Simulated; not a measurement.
Reactions of `C[Te]B(O)O`.

Isolated molecules relaxed with PBE0-D4/def2-TZVP; ΔE leaves out vibrations. CCSD(T)/CBS adds triple-zeta CCSD(T) − MP2 to the extrapolated MP2 energy (def2 sets, frozen cores). This one scheme is used for every species, atoms too. No spin–orbit coupling; open shells (•) take unrestricted orbitals. Spin–orbit coupling would lower the free atoms: a little for B, C, O; strongly for Te. Elements past krypton have def2 core potentials. For Te outer-core shells are correlated without core-valence functions, so the limit isn't a true one: a few kJ/mol of doubt a bond, and 10 to 20 or more in all where bonds break to atoms. One conformer a species, not always the lowest.

```tsv
reaction	CCSD/CBS(def2) (kJ/mol)	CCSD(T)/CBS(def2) (kJ/mol)
`C[Te]B(O)O` + `Cc1ccc[nH]1` → `OB(O)c1ccc[nH]1` + `C[Te]C`	1	0
`C[Te]B(O)O` + `BC` → `CB[Te]C` + `OBO`	-46	-49
`C[Te]B(O)O` + `C[SiH2]N[SiH3]` → `C[SiH2]N(C)[SiH3]` + `OB(O)[TeH]`	57	58
`C[Te]B(O)O` + `CO[SiH2][SiH3]` → `C[Te][SiH2][SiH3]` + `COB(O)O`	-72	-71
`C[Te]B(O)O` → B• + C• + 5 H• + 2 O• + Te•	3800	3868
`C[Te]B(O)O` + `CCC` → `CC(C)[Te]B(O)O` + CH₄	-12	-16
`C[Te]B(O)O` → `[CH3]`• + `OB(O)[Te]`•	258	273
```

Largest T1 diagnostic: 0.014, for B•.

Wall-clock times of runs on species here: PBE0-D4/def2-TZVP vibrational analysis (14 runs), 1.7 s to 3.5 min each. They ran on 2 to 4 threads of various AMD EPYC, Arm Neoverse and Intel Xeon processors (where recorded), plus one NVIDIA H100 GPU for 2 of the runs. Some shared hosts and GPUs; development build.
